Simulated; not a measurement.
One change: `C#C[SiH](OC)OC` becomes `CO[SiH2]OC`.

PBE0-D4/def2-TZVP geometries, multiplicity 1. Each molecule was computed in one conformer, which needn't be the lowest.

| property | `C#C[SiH](OC)OC` |
| --- | --- |
| HOMO–LUMO gap (PBE/def2-TZVPP) / eV | 5.62 |
| HOMO energy (B3LYP/def2-TZVPP) / eV | -8.04 |
| size of the dipole moment (ωB97M-V/def2-TZVPP) / D | 2.02 |
| LUMO energy (PBE0/def2-TZVPP) / eV | -0.19 |
| LUMO energy (B3LYP/def2-TZVPP) / eV | -0.39 |
| HOMO energy (PBE0/def2-TZVPP) / eV | -8.30 |

Question: What does the change do to each property? (An estimate is asked.)

Answer: Computed: 
```tsv
property	`CO[SiH2]OC`	shift
HOMO–LUMO gap (PBE/def2-TZVPP) / eV	6.75	1.13
HOMO energy (B3LYP/def2-TZVPP) / eV	-8.01	0.03
size of the dipole moment (ωB97M-V/def2-TZVPP) / D	1.11	-0.91
LUMO energy (PBE0/def2-TZVPP) / eV	0.93	1.12
LUMO energy (B3LYP/def2-TZVPP) / eV	0.65	1.04
HOMO energy (PBE0/def2-TZVPP) / eV	-8.25	0.05
```

With PBE0 the HOMO rises by 0.05 eV and the LUMO rises by 1.12 eV, so the gap widens by about 1.07 eV. PBE moves the HOMO by 0.09 eV and ωB97M-V by -0.05 eV. Dipoles are sizes alone; their direction can turn.

B3LYP here is the variant with VWN-RPA as its local correlation; programs differ in this.

Positive LUMOs are unbound, so they and the gaps depend on the basis.

Wall times of runs on species here (13 to 15 atoms): PBE0-D4/def2-TZVPP single point (2 runs), 3.3 to 3.6 s each on 2 to 4 threads, plus one NVIDIA H100 GPU for one of the runs; PBE0-D4/def2-TZVP vibrational analysis, 3.4 min on 4 threads. They ran on AMD EPYC 7R13 or Intel Xeon Platinum 8259CL. The hosts and some GPUs were shared with other jobs. The program was a development build.
